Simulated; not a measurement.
Reading a saddle point

A first-order saddle point of CH$_{5}$GaOS, closed shell, PBE0-D4/def2-TZVP, with one imaginary mode of 1234i cm⁻¹:

```
9
angstrom
Ga -0.4551 -0.3808 -0.0475
O -0.3991 0.9463 -1.4903
S -1.9626 -1.2855 -1.2247
H -1.2416 0.0691 -1.8551
C 0.7470 -0.1459 1.4552
H 0.3666 1.0765 -2.0591
H 1.7817 -0.2309 1.1181
H 0.6026 0.8482 1.8813
H 0.5604 -0.8969 2.2220
```

Basis: def2-TZVPP and def2-QZVPP; cores frozen in the correlated methods. Filled d shells of the heavier atoms are correlated. The def2 sets are not built for correlating such inner shells, so the correlated values are less sure here. Extrapolation: Hartree–Fock as exp(−7.88 √X), correlation as X^−2.97.

**Question.** Which contacts change along the imaginary mode, and what lies on either side? (Judge from chemistry; the calculation decides.)

**Answer.** By the calculation: The step is CH₅GaOS ([CH3][Ga]([OH])[SH]) → CH₃GaS ([CH3][Ga][S]) + H₂O (still joined by a long Ga–O bond), with the molecules in contact on both sides. Shortening one way: O2–H4; lengthening the same way: Ga1–O2, S3–H4.
```csv
pair,one side (Å),saddle (Å),other side (Å)
O2–H4,2.92,1.27,0.98
Ga1–O2,1.79,1.96,2.24
S3–H4,1.34,1.66,2.52
```

**Question.** Which side is lower, and how far does the saddle lie above each? (An estimate is asked for; the value comes from the calculation.)

**Answer.** The calculation gives: The side with Ga1–O2, S3–H4 short is lower by 0.769 eV; the saddle lies 1.247 eV above it and 0.478 eV above the other (CCSD(T) at an estimated basis limit (MP2 extrapolated from triple and quadruple zeta, plus CCSD(T) − MP2 in triple zeta); electronic energies).

No T1 diagnostic of these runs exceeds 0.015.

Labels in which every atom is bracketed show which atoms are joined, not bond orders.

For scale, one of the runs: CCSD(T)/def2-TZVPP, 222 basis functions, launched by `dft run in.yaml --threads 4 --pin off --events-out ev --progress --plain --max-ram 9574MiB`. The run took 3.6 min on 4 CPU threads of an AMD EPYC (shared host), with 3.4 GiB of host memory at its peak.
